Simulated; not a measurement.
Results of a calculation; reference values are marked as such.
Species: Ba4+. Configuration: [Kr] 4d10 5s2 5p4. Code: a radial shooting solver on a logarithmic mesh with Libxc functionals. Model: non-relativistic Kohn-Sham, exchange-only B88, spin-polarised, spherical densities, point nucleus; open shells are filled with parallel spins first (spin-orbit coupling, left out, can overturn this in heavy ions); relativity is left out, which matters for an element this heavy.

Normalised radial functions P(r) = r R(r), r in bohr:

r	4d down	4f up
0.002716	0.0001	0.0000
0.003594	0.0001	0.0000
0.004755	0.0003	0.0000
0.006291	0.0006	0.0000
0.008258	0.0013	0.0000
0.01093	0.0029	0.0000
0.01446	0.0063	0.0000
0.01913	0.0133	0.0001
0.02531	0.0277	0.0003
0.03322	0.0543	0.0009
0.04395	0.1042	0.0023
0.05816	0.1887	0.0060
0.07695	0.3169	0.0149
0.101	0.4766	0.0337
0.1336	0.6355	0.0731
0.1768	0.6970	0.1464
0.234	0.5406	0.2669
0.3096	0.0995	0.4375
0.4063	-0.5117	0.6311
0.5376	-1.0620	0.8110
0.7113	-1.2472	0.9076
0.9412	-1.0149	0.8852
1.245	-0.5906	0.7609
1.635	-0.2476	0.5798
2.163	-0.0665	0.3675
2.862	-0.0104	0.1816
3.786	-0.0008	0.0642
5.01	0.0000	0.0143

4d down: eigenvalue -130.56 eV, 1 radial node at r = 0.325 bohr, <r> = 0.792 bohr, 90 % of the charge inside 1.19 bohr. 4f up (empty): eigenvalue -37.331 eV, 0 radial nodes, <r> = 1.15 bohr, 90 % of the charge inside 1.96 bohr.

The calculation behind this took 0.22 s of wall time on one thread (processor not recorded).
